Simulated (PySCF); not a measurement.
Finite-field polarisability of Ga⁺ (gallium, charge +1)

[Ar] 3d10 4s2, closed-shell 1S. All numbers are calculated (PySCF 2.14, a scalar-relativistic core potential, in aug-cc-pwCVTZ-PP with ECP10MDF (8s7p6d4f1g, 96 functions)). Frozen: 3s2 3p6 3d10. Energy changes in a uniform field (μhartree):

| axis | F (au) | HF | MP2 | CCSD | CCSD(T) |
| --- | --- | --- | --- | --- | --- |
| x | 0.0031 | -102.187 | -98.519 | -96.212 | -96.212 |
| x | 0.0062 | -408.841 | -394.168 | -384.940 | -384.940 |

**Question.** Derive α along x at CCSD(T) from the two fields.

**Answer.** With ΔE = −αF²/2 − γF⁴/24, α = −(16 ΔE(F) − ΔE(2F))/(6F²) = 20.02 bohr³.

**Question.** And the mean polarisability at each level?

**Answer.** HF 21.27, MP2 20.50, CCSD 20.02, CCSD(T) 20.02 bohr³.
